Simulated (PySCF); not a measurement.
Order these species by their calculated properties.

All species are isolated and taken at one optimised geometry (atoms past krypton carry core potentials, spin–orbit coupling is left out); the electronic structure was computed with PySCF and density fitting.

The conformers computed, where there is a choice (atom-mapped SMILES and torsion angles):
- `[SiH3:1][S:2][c:3]1[cH:4][cH:5][c:6]([Cl:7])[cH:8][cH:9]1`: Si1–S2–C3–C4 -3°
- `[CH3:1][CH:2]([CH3:3])[N:4]([SiH3:5])[SiH3:6]`: C1–C2–N4–Si5 133°
- `[CH3:1][S:2](=[O:3])(=[O:4])[c:5]1[cH:6][n:7][cH:8][n:9][cH:10]1`: C1–S2–C5–C6 91°
- `[SiH3:1][SiH2:2][B:3]([Cl:4])[Cl:5]`: Si1–Si2–B3–Cl4 -98°
- `[O:1]=[CH:2][CH2:3][CH:4]([F:5])[F:6]`: O1–C2–C3–C4 136°, C2–C3–C4–F5 175°
- `[CH3:1][NH:2][SiH2:3][CH2:4][CH2:5][SiH3:6]`: C1–N2–Si3–C4 165°, N2–Si3–C4–C5 -179°, Si3–C4–C5–Si6 -179°

Question: Rank by static isotropic polarisability, lowest first (CAM-B3LYP/def2-SVPD at PBE0-D3(BJ)/def2-SVP geometries).
A. `CS(=O)(=O)c1cncnc1`
B. `CC(C)N([SiH3])[SiH3]`
C. `[SiH3][SiH2]B(Cl)Cl`
D. `C(c1cpc(cp1)Cl)#N`
E. `[SiH3]Sc1ccc(Cl)cc1`
F. `O=CCC(F)F`

Answer: F (42.1 au), A (94.3 au), B (98.1 au), C (102.0 au), D (129.7 au), E (135.5 au).

Question: Give the two extremes of that set as polarisability volumes in Å³.

Answer: `O=CCC(F)F`: 6.23 Å³; `[SiH3]Sc1ccc(Cl)cc1`: 20.08 Å³.

Question: Rank by lowest triplet excitation (Tamm–Dancoff), lowest first (TDA CAM-B3LYP/def2-SVPD at PBE0-D3(BJ)/def2-SVP geometries).
A. `[NH+]#[C-]->[Ru+2]1234(<-[C-]#[O+])(<-[C-]#[O+])<-[cH]5[cH]->1[cH]->2[cH-]->3[cH]->45`
B. `[SiH3][SiH2]B(Cl)Cl`
C. `N#Cc1cpc(Cl)cp1`
D. `O=CCC(F)F`

Answer: C (2.32 eV), D (3.59 eV), B (3.93 eV), A (4.36 eV).

Question: Rank by HOMO–LUMO gap, lowest first (CAM-B3LYP/def2-SVPD at PBE0-D3(BJ)/def2-SVP geometries).
A. `CC(C)N([SiH3])[SiH3]`
B. `[NH+]#[C-]->[Ru+2]1234(<-[C-]#[O+])(<-[C-]#[O+])<-[cH]5[cH]->1[cH]->2[cH-]->3[cH]->45`
C. `n1cc(cnc1)S(=O)(C)=O`
D. `[SiH3][SiH2]B(Cl)Cl`
E. `N#CC1=CP=C(Cl)C=P1`
F. `[SiH3]Sc1ccc(Cl)cc1`

Answer: E (6.42 eV), F (7.91 eV), D (8.23 eV), C (8.57 eV), B (8.92 eV), A (9.29 eV).

Question: Rank by smallest rotational constant, highest first (PBE0-D3(BJ)/def2-SVP).
A. `[SiH3][SiH2]B(Cl)Cl`
B. `N#Cc1cpc(Cl)cp1`
C. `CN[SiH2]CC[SiH3]`
D. `n1cc(S(=O)(C)=O)cnc1`
E. `[SiH3]Sc1ccc(Cl)cc1`
F. `O=CCC(F)F`

Answer: F (1.660 GHz), A (0.854 GHz), D (0.739 GHz), C (0.629 GHz), B (0.486 GHz), E (0.380 GHz).

Question: By how much do the two ends of that ranking differ?

Answer: By 1.280 GHz, between `O=CCC(F)F` and `[SiH3]Sc1ccc(Cl)cc1`.

Question: Rank by electronic spatial extent ⟨r²⟩ about the centre of nuclear charge, highest first (CAM-B3LYP/def2-SVPD at PBE0-D3(BJ)/def2-SVP geometries).
A. `[SiH3][SiH2]B(Cl)Cl`
B. `CS(=O)(=O)c1cncnc1`
C. `[SiH3]Sc1ccc(Cl)cc1`
D. `O=CCC(F)F`
E. `N#Cc1cpc(Cl)cp1`
F. `C(N([SiH3])[SiH3])(C)C`

Answer: C (2665 bohr²), E (2028 bohr²), B (1572 bohr²), A (1370 bohr²), F (1081 bohr²), D (650 bohr²).

Question: Rank by lowest singlet excitation, highest first (TDDFT CAM-B3LYP/def2-SVPD at PBE0-D3(BJ)/def2-SVP geometries).
A. `[SiH3]Sc1ccc(Cl)cc1`
B. `O=CCC(F)F`
C. `CC(C)N([SiH3])[SiH3]`
D. `[SiH3][SiH2]B(Cl)Cl`
E. `CS(=O)(=O)c1cncnc1`

Answer: C (6.17 eV), A (4.85 eV), D (4.70 eV), E (4.51 eV), B (4.21 eV).

Wall times with 10 to 19 atoms in the input: PBE0-D3(BJ)/def2-SVP geometry optimisation (6 runs), 36 s to 1.9 min each; TDDFT CAM-B3LYP/def2-SVPD (7 runs), 56 s to 6.4 min each. They ran on one thread of AMD EPYC or AMD EPYC 9R14 (where recorded). Each time covers all that its run computed. Some hosts were shared with other jobs.
